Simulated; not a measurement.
Consider the substitution at a C–C bond: `C=C(C)S[SiH3]` + `C[O][Ge]([OH])([O]C)[O]C` → `C[O][Ge]([O]C)([O]C)[O]C` + `C=CS[SiH3]`.

Isolated molecules relaxed with PBE0-D4/def2-TZVP; ΔE leaves out vibrations. CCSD(T)/CBS is the MP2 limit (def2-TZVPP, def2-QZVPP) plus CCSD(T) − MP2 in def2-TZVPP, frozen cores. Functionals use def2-TZVPP. For Ge outer-core shells are correlated without core-valence functions, which leaves a few kJ/mol of doubt a bond. Scalar relativity is left out up to krypton. One conformer a species, not always the lowest.

Is it downhill or uphill in electronic energy at CCSD(T)/CBS, and by how much? (Best estimate.)

Computed: Uphill: ΔE = +71.7 kJ/mol.

What do these levels give: ωB97X-V, SCS-MP2/def2-TZVPP, CCSD(T)/def2-TZVPP, HF/def2-QZVPP, HF/CBS(def2), MP2/CBS(def2)? (Best estimate.)

The program gave: ωB97X-V 66.5, SCS-MP2/def2-TZVPP 71.6, CCSD(T)/def2-TZVPP 69.5, HF/def2-QZVPP 58.1, HF/CBS(def2) 58.0, MP2/CBS(def2) 80.9 kJ/mol.

Largest T1 diagnostic among the species: 0.012.

The D4 term adds +3.0 kJ/mol with B3LYP and +1.3 kJ/mol with PBE0; it sums over pairs of atoms, weighted by their polarisabilities, and B3LYP, whose exchange is more repulsive, gets the larger term. In def2-TZVPP, CCSD(T) changes the Hartree–Fock value by +11.0 kJ/mol (the triples alone add +1.3 kJ/mol) and MP2 changes it by +20.2 kJ/mol.

B3LYP here is the variant with VWN-RPA as its local correlation; programs differ in this.

Wall times of runs on species here (10 to 21 atoms): PBE0-D4/def2-TZVPP single point (4 runs), 3.7 to 6 s each on 2 to 5 threads, plus one NVIDIA H100 GPU for 2 of the runs; PBE0-D4/def2-TZVP vibrational analysis, 3.6 min on 2 threads. They ran on AMD EPYC 7R13 or Arm Neoverse V1 (where recorded). Some hosts and some GPUs were shared, and the program was a development build.
